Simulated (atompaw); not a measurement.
# An all-electron radial function and its pseudo partner (Am (Z = 95))

Columns: radius, all-electron u(r) and pseudo u(r) of the 6d shell (level -3.86 eV) of americium in the configuration [Xe] 4f14 5d10 5f6 6s2 6p6 6d1 7s2 7p0; LDA (PW92), non-relativistic, PAW (atompaw) scheme, atompaw 4.2.0.5.

| r (bohr) | all-electron | pseudo |
| --- | --- | --- |
| 0.115 | 0.0991 | -0.0001 |
| 0.231 | -0.1751 | -0.0008 |
| 0.346 | -0.0987 | -0.0026 |
| 0.462 | 0.1262 | -0.0063 |
| 0.577 | 0.2682 | -0.0124 |
| 0.692 | 0.2853 | -0.0216 |
| 0.808 | 0.2097 | -0.0347 |
| 0.923 | 0.0871 | -0.0521 |
| 1.038 | -0.0503 | -0.0745 |
| 1.154 | -0.1840 | -0.1028 |
| 1.269 | -0.3014 | -0.1369 |
| 1.385 | -0.4006 | -0.1774 |
| 1.500 | -0.4796 | -0.2234 |
| 1.615 | -0.5403 | -0.2747 |
| 1.731 | -0.5852 | -0.3304 |
| 1.846 | -0.6160 | -0.3877 |
| 1.962 | -0.6352 | -0.4449 |
| 2.077 | -0.6449 | -0.4980 |
| 2.192 | -0.6469 | -0.5438 |
| 2.308 | -0.6427 | -0.5792 |
| 2.423 | -0.6338 | -0.6011 |
| 2.538 | -0.6213 | -0.6086 |
| 2.654 | -0.6059 | -0.6030 |
| 2.769 | -0.5886 | -0.5884 |
| 2.885 | -0.5697 | -0.5697 |
| 3.000 | -0.5500 | -0.5500 |

(1) How many radial nodes do the two functions have?

(2) Is the pseudo-wave norm-conserving?

Answers

(1) The all-electron 6d function has n − l − 1 = 3; the pseudo-wave has 0, since the states of the same l below it are removed with the core.

(2) No, it belongs to a PAW set: the norm inside the radius is not constrained, and the difference is carried by the augmentation charge.

The atompaw run behind this took 2.9 s of wall time on one thread (processor not recorded).
